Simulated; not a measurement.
The gradient vanishes at this geometry of Al2H4N.

```xyz
7

N      0.3051     0.2738    -0.1486
Al    -1.4221    -0.1066     0.0326
Al     1.7169    -0.6701     0.4085
H      0.5263     1.1360    -0.6280
H     -1.7879    -1.4477     0.7778
H     -2.5071     0.8843    -0.5431
H      3.1686    -0.0697     0.1006
```
Charge 0, spin multiplicity 2.

Problem. Minimum or saddle, according to r2SCAN0/def2-TZVP, unrestricted as run?

Solution. Minimum. Modes (cm⁻¹): 144, 150, 240, 487, 537, 606, 619, 718, 796, 891, 1023, 1836 (the lowest ones). At this point <S²> = 0.75.
